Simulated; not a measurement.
Question: The mean radii <r> (bohr) of the occupied orbitals of an atom or ion are listed with their occupations. Calculated with a radial shooting solver on a logarithmic mesh with Libxc functionals: scalar-relativistic Kohn-Sham, exchange-only LDA, spin-polarised, spherical densities, point nucleus.

orbital  occ.      <r>
1s          2  0.01299
2s          2  0.05441
2p          6  0.05115
3s          2   0.1381
3p          6   0.1419
3d         10   0.1284

Name the element and its charge. Open shells, if any, are filled with parallel spins first.

Answer: Z = 95, americium, charge +67: Am67+ in [Ar] 3d10. The 1s radius gives Z: for a bare nucleus <r> = (2 gamma + 1)/(2Z) with gamma = sqrt(1 - (Z/c)^2), 0.01285 bohr for Z = 95, and screening makes it slightly larger (0.01299 here). The occupations add up to 28, and the charge is Z minus that.

The calculation behind this took 0.15 s on one thread (processor not recorded).
